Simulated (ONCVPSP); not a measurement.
# Transferability test, ONCV potential for Zn (Z = 30)

* Element: Zn (Z = 30)
* Generator: ONCVPSP 4.0.1
* Type: optimised norm-conserving Vanderbilt (ONCV)
* Functional: PBE
* Relativity: fully relativistic
* Frozen core: [Ne]
* Valence charge: 20
* Reference configuration: 3s2 3p6 3d10 4s2
* Partial waves: 3s+4s: rc 1.10 bohr, ncon 4, nbas 8, qcut 13.5 1/bohr, 2 projectors; 3p: rc 0.65 bohr, ncon 3, nbas 7, qcut 10.5 1/bohr, 1 projector; 3d: rc 0.80 bohr, ncon 5, nbas 10, qcut 22.3 1/bohr, 2 projectors, debl 2.3 Ha
* Local potential: polynomial inside 0.65 bohr (lpopt 5, dvloc0 0 Ha)
* Core correction: Teter function, fcfact 3.5, rcfact 1.6

Open shells are filled in proportion to 2j + 1.

Energies are relative to the spin-unpolarised reference configuration 3s2 3p6 3d10 4s2; without spin polarisation the order of configurations can differ from experiment.

| valence configuration | charge | ΔE all-electron (eV) | error AE − PS (meV) |
| --- | --- | --- | --- |
| 3s2 3p6 3d10 4s1 | +1 | 9.889 | +0.7 |
| 3s2 3p6 3d10 4s0 | +2 | 28.332 | +2.7 |
| 3s2 3p6 3d9 4s0 | +3 | 68.865 | +0.1 |
| 3s1 3p6 3d10 4s2 | +1 | 138.043 | -13 |

Levels in the configuration 3s2 3p6 3d10 4s0:

```json
{"level": "3s j=1/2", "all-electron (eV)": "-150.074", "pseudo (eV)": "-150.056"}
{"level": "3p j=3/2", "all-electron (eV)": "-103.285", "pseudo (eV)": "-103.274"}
{"level": "3p j=1/2", "all-electron (eV)": "-106.339", "pseudo (eV)": "-106.318"}
{"level": "3d j=5/2", "all-electron (eV)": "-30.709", "pseudo (eV)": "-30.714"}
{"level": "3d j=3/2", "all-electron (eV)": "-31.072", "pseudo (eV)": "-31.072"}
```

Time and hardware: the ONCVPSP run behind this took 4.5 s of wall time on one thread (processor not recorded).
